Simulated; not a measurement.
Sm12+, 50 electrons, occupied as [Kr] 4d10 4f2 5s2 (the NIST ground configuration). Calculated with a radial shooting solver on a logarithmic mesh with Libxc functionals: Dirac Kohn-Sham, PBE, spin-unpolarised, spherical densities, point nucleus; open shells are shared between the two j in proportion to 2j + 1.

X-ray form factor f0, the Fourier transform of the density (f0(0) = 50):

sin(theta)/lambda (1/angstrom)  f0 (electrons)
0.05                                    49.752
0.1                                     49.024
0.15                                    47.862
0.2                                     46.334
0.25                                    44.525
0.3                                     42.522
0.4                                     38.262
0.5                                     34.084
0.6                                     30.298
0.8                                     24.303
1                                       20.257
1.25                                    17.052
1.5                                     14.827
2                                       11.098

Run time: the calculation behind this took 0.17 s of wall time on one thread (processor not recorded).
